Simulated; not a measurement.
`C[Si](C)(F)F` + H–F → `C[Si](F)(F)F` + CH₄  (ligand exchange at the Si–C bond)

Isolated molecules relaxed with PBE0-D4/def2-TZVP; ΔE leaves out vibrations. CCSD(T)/CBS is the MP2 limit (def2-TZVPP, def2-QZVPP) plus CCSD(T) − MP2 in def2-TZVPP, frozen cores. This one scheme is used for every species. DFT in def2-TZVPP.

```json
{"species": "`C[Si](C)(F)F`", "BHLYP energy (Eh)": "-569.18948"}
{"species": "H–F", "BHLYP energy (Eh)": "-100.45182"}
{"species": "`C[Si](F)(F)F`", "BHLYP energy (Eh)": "-629.20293"}
{"species": "CH₄", "BHLYP energy (Eh)": "-40.50253"}
```

**Question.** Work out ΔE.

**Answer.** ΔE = (-629.20293) + (-40.50253) − (-569.18948) − (-100.45182) = -0.06416 Eh = -1.75 eV. CCSD(T)/CBS gives -1.59 eV.

**Question.** What do rigid-rotor, harmonic-oscillator terms from PBE0-D4/def2-TZVP frequencies (298.15 K, 1 bar) make of the CCSD(T)/CBS value? (Best estimate.)

**Answer.** The program gave: ΔZPE = +0.05 eV, ΔH = -1.56 eV, ΔS = -10 J/(mol·K), ΔG = -1.53 eV.

Largest T1 diagnostic among the species: 0.011.

The D4 term adds +0.07 eV with B3LYP and +0.04 eV with PBE0; it sums over pairs of atoms, weighted by their polarisabilities, and B3LYP, whose exchange is more repulsive, gets the larger term. Leaving LDA and LC-ωPBE aside and taking each functional with its dispersion term where it has one, the values, not all of them listed here, spread over 0.26 eV, from B97M-V to revPBE-D4.

B3LYP here is the variant with VWN-RPA as its local correlation; programs differ in this.

Wall-clock times of runs on species here (2 to 11 atoms): revPBE-D4/def2-TZVPP single point (4 runs), 0.15 to 1.9 s each on 2 to 4 threads; LC-wPBE/def2-TZVPP single point, 2.2 s on 4 threads; PBE0-D4/def2-TZVP relaxation (4 runs), 0.76 to 18 s each on 2 to 4 threads; PBE0-D4/def2-TZVP vibrational analysis (4 runs), 1.2 s to 2 min each on 2 to 4 threads. The processor was Arm Neoverse V2 (where recorded). Some hosts were shared, and the program was a development build.
